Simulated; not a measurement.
The numbers below are computed, except where a source is named.
All-electron atom: Es91+ in [He] 2s2 2p4. Level of theory: Dirac Kohn-Sham, BLYP, spin-unpolarised, spherical densities, finite nucleus; open shells fill j = l - 1/2 first; Fermi nuclear charge, rms radius 5.85 fm (estimated from 0.836 A^(1/3) + 0.57 fm) (a radial shooting solver on a logarithmic mesh with Libxc functionals).

Unscreened Slater integrals over Kohn-Sham orbitals (hartree). Large and small components are both included.

| integral | value |
|---|---|
| F0(2p3/2,2p3/2) | 18.208 |
| F2(2p3/2,2p3/2) | 8.6522 |
| F0(2p3/2,2p1/2) | 20.228 |
| G2(2p3/2,2p1/2) | 8.0275 |
| F0(2p3/2,2s1/2) | 18.172 |
| G1(2p3/2,2s1/2) | 10.286 |
| F0(2p3/2,1s1/2) | 24.873 |
| G1(2p3/2,1s1/2) | 3.8597 |
| F0(2p1/2,2p1/2) | 23.436 |
| F0(2p1/2,2s1/2) | 20.314 |
| G1(2p1/2,2s1/2) | 9.6731 |
| F0(2p1/2,1s1/2) | 33.246 |
| G1(2p1/2,1s1/2) | 5.0140 |
| F0(2s1/2,2s1/2) | 18.504 |
| F0(2s1/2,1s1/2) | 27.534 |
| G0(2s1/2,1s1/2) | 3.9116 |
| F0(1s1/2,1s1/2) | 79.332 |

The calculation behind this took 0.03 s on one thread (processor not recorded).
